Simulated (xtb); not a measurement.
xtb input:

```bash
xtb mol.xyz --gfn 2 --ohess tight --chrg 0 --uhf 1
```
mol.xyz:
```
7

C      1.37924433     0.02353067     0.29011925
C     -0.09948931    -0.02518528     0.34911619
F     -0.66290296     1.12638097    -0.21421390
F     -0.57835463    -1.14050728    -0.39444828
H      1.86782344     0.98868047     0.37252991
H      1.95034158    -0.88303022     0.21963403
H     -0.53170641    -0.09701424     1.35219259
```

Which total energy does the run end on?

-15.18343 Eh (GFN2-xTB). The Hessian at the final geometry has one small imaginary frequency (about 12i cm⁻¹), so this structure of the CH2CHF2 radical is not a confirmed minimum.
